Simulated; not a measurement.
Input (RI-MP2/def2-QZVPPD):
A basis named .json is the Basis Set Exchange file of that set.

Input:
```yaml
crystal:
  periodic: [false, false, false]
  atoms:
    - {symbol: Zn, position_ang: [0.00000000, 0.00000000, 0.00000000]}
    - {symbol: Br, position_ang: [0.00000000, 0.00000000, 2.24105628]}
    - {symbol: Br, position_ang: [-0.00000000, -0.00000000, -2.24105628]}
basis:
  gaussian:
    orbitals: def2-QZVPPD.json
    fitting: {mean_field: def2-universal-jkfit, correlation: def2-QZVPPD-RIFIT.json}
magnetization: {spin_polarized: true, initial_magnetization: 2}
correlation: {method: mp2, electrons: outside_noble_gas}
```

Output:

```
Functional definition: HF
integrals: 0.65 GiB planned
796 factors; integrals over basis functions are off by at most 1.3e0 eV
944 factors; integrals over basis functions are off by at most 1.3e1 eV
mean field: 1.96 GiB planned
mean field evaluation 1: about -188375.2471 eV, gradient 8.5e0 eV
mean field evaluation 2: about -188375.7489 eV, gradient 7.2e0 eV
mean field evaluation 4: about -188375.8997 eV, gradient 9.3e-1 eV
mean field evaluation 8: about -188375.9081 eV, gradient 1.7e-2 eV
mean field evaluation 16: about -188375.9081 eV, gradient 2.0e-5 eV
mean field evaluation 32: about -188375.9081 eV, gradient 1.4e-5 eV
mean field evaluation 64: about -188376.3967 eV, gradient 5.3e0 eV
mean field evaluation 96: about -188375.3740 eV, gradient 2.6e0 eV
mean field evaluation 128: about -188376.3742 eV, gradient 4.1e0 eV
mean field -188376.61629123 eV, -6922.7129624460 hartree, gradient 2.5e-6 eV, S^2 2.013569; 20 other end points of the search recorded, 0 dependent functions left out
37 core orbitals not correlated
reference -188376.61629123 eV, -6922.7129624460 hartree; 14, 12 occupied and 245, 247 virtual orbitals, 944 factors
second order -23.68013032 eV of doubles, -0.00000000 eV of singles
Total energy: -188400.29642155 eV, -6923.5831911844 hartree
```

This state (charge 0, triplet) is run at the relaxed geometry of the species with charge 0 and multiplicity 1, and is a spin state other than that species' own.
